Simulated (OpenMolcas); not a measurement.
**Ti2+ in a ligand field**

Ti2+ with 6 ligands (hydrogen cyanide (N-bound)) in octahedral coordination (Oh) at 2.24 Å. Ligand basis ANO-RCC-VDZP.

```json
{
  "Program": "OpenMolcas 26.06",
  "Method": "CASSCF",
  "Basis": "ANO-RCC-VTZP [6s5p3d2f1g]",
  "Scalar Hamiltonian": "DKH2, point nucleus",
  "Active space": "2 electrons in 5 orbitals (3d)",
  "State averaging": "2S+1 = 3 even, 10 roots; 2S+1 = 1 even, 15 roots",
  "Spin-orbit coupling": "RASSI with atomic mean-field integrals over the reference wave functions"
}
```

The lowest spin-free states (labels of O, the rotations of Oh), above the lowest:

| State | Degeneracy | E (cm-1) |
| --- | --- | --- |
| 3T1 | 3 | 0.0 |
| 1T2 | 3 | 10694 |
| 1E | 2 | 10994 |
| 3T2 | 3 | 12482 |
| 1A1 | 1 | 22061 |
| 3T1 | 3 | 23438 |
| 1T2 | 3 | 25423 |
| 3A2 | 1 | 27185 |
| 1T1 | 3 | 28109 |
| 1E | 2 | 41402 |
| 1A1 | 1 | 58453 |

The lowest levels with spin-orbit coupling:

| E (cm-1) | Degeneracy | Label | 2S+1 |
| --- | --- | --- | --- |
| 0.0 | 2 | E | 3 |
| 2.0 | 3 | T2 | 3 |
| 155.0 | 3 | T1 | 3 |
| 231.5 | 1 | A1 | 3 |
| 10762 | 3 | T2 | 1 |
| 11073 | 2 | E | 1 |
| 12507 | 1 | A2 | 3 |
| 12546 | 3 | T2 | 3 |
| 12590 | 3 | T1 | 3 |
| 12592 | 2 | E | 3 |
| 22131 | 1 | A1 | 1 |
| 23431 | 1 | A1 | 3 |
| 23470 | 3 | T1 | 3 |
| 23565 | 3 | T2 | 3 |
| 23568 | 2 | E | 3 |
| 25499 | 3 | T2 | 1 |
| 27275 | 3 | T2 | 3 |
| 28190 | 3 | T1 | 1 |
| 41484 | 2 | E | 1 |
| 58535 | 1 | A1 | 1 |

Powder χT (cm3 K/mol): 0.095 at 2 K, 0.157 at 10 K, 0.397 at 50 K, 0.658 at 100 K, 0.959 at 200 K, 1.1 at 300 K. The effective moment at 300 K is 2.828 √(χT) = 2.97 μB.

The lowest level has 2S+1 = 3, for which the spin-only value is χT = S(S+1) / 2 = 1.000 cm3 K/mol (g = 2). The computed 1.100 at 300 K differs by +0.100, through orbital momentum, spin-orbit coupling and any other state in reach. With a threefold ground state the orbital momentum is unquenched, so the spin-only value is not expected to hold.

Metal share of the active 3d orbitals (Löwdin): 92, 92, 93, 93, 93 %; Mulliken charge of the metal 1.31.

A least-squares ligand-field fit to the states below 45000 cm-1, each weighted by its degeneracy and with a free common offset, gives 10Dq = 14878 cm-1, B = 787 cm-1 and C = 2957 cm-1 (C/B = 3.76), with an rms deviation of 475 cm-1.

An orbital triplet at a regular site is open to Jahn-Teller coupling, which can distort the site and quench the lowest spin-orbit gaps and is left out. Without dynamic correlation the repulsion within the d shell is too large (B by tens of per cent), so at a given field states of lower spin stand too high. Ligand-to-metal charge-transfer states are missing. With no ligand orbital active B as a rule stays too high, so bands that hang on it stand too high and its fall with covalency is understated. No π* orbital is active, which lowers the field, and the bond length is a model value, so 10Dq can be off either way by tens of per cent, and charge-transfer states below the high d-d states are missing. No measured value stands beside these numbers; the geometry is a model, was not optimised and need not be the one that this ion takes.

The OpenMolcas run behind this (19 atoms in its input) took 1.8 min (wall time) on one thread of Arm Neoverse V1. Command: `OMP_NUM_THREADS=1 MOLCAS_MEM=2457 MOLCAS_PROJECT=a pymolcas a.inp > a.log`. The host was shared, so the time is rough.
